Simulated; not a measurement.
Input:

Input:
```yaml
crystal:
  periodic: [false, false, false]
  atoms:
    - {symbol: In, position_ang: [-0.00453858, -0.00696100, 0.00363651]}
    - {symbol: H, position_ang: [0.74081750, -0.50267939, 1.61312951]}
    - {symbol: H, position_ang: [-0.41000119, 1.75784532, -0.31931652]}
    - {symbol: H, position_ang: [-0.34320127, -1.28211178, -1.28081231]}
basis:
  gaussian:
    orbitals: def2-TZVP
hamiltonian:
  xc: b3lyp
  dispersion: d3bj
total_charge: 1
magnetization: {spin_polarized: true, initial_magnetization: 1}
relax: {f_tol: 0.002, max_steps: 150}
```

Q: Which total energy does the run end on?

A: -191.61315 Eh (B3LYP-D3(BJ)/def2-TZVP). The basis has 68 functions.
